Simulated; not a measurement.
Results of a calculation; reference values are marked as such.
Correlation energies from several functionals, in hartree. Species: Lu+ [Xe] 4f14 6s2; Mc [Rn] 5f14 6d10 7s2 7p3; Cd [Kr] 4d10 5s2. Level of theory: non-relativistic Kohn-Sham, LDA (Slater exchange, Perdew-Wang correlation), spin-polarised, spherical densities, point nucleus (a radial shooting solver on a logarithmic mesh with Libxc functionals). Every spin shell is full or empty, so the densities are truly spherical. Functionals are evaluated on that one density, not self-consistently.

functional      Lu+       Mc       Cd
PW92        -7.1835  -12.518  -4.5507
PBEsol      -4.6782  -8.4605  -2.8702
P86         -4.6957  -8.5151  -2.8738
PW91        -4.4774  -8.1357  -2.7364
AM05        -6.7482  -11.885  -4.2347
OP (B88)    -3.6786  -6.3068  -2.3505
TPSS        -4.1654  -7.6093  -2.5359
revTPSS     -4.2046  -7.6621  -2.5685
r2SCAN      -4.2540  -7.6740  -2.5564
Tao-Mo      -4.0666  -7.4842  -2.4463

Timing: 3 timed runs behind this took 0.25 to 0.4 s of wall time each, on one thread (processor not recorded).
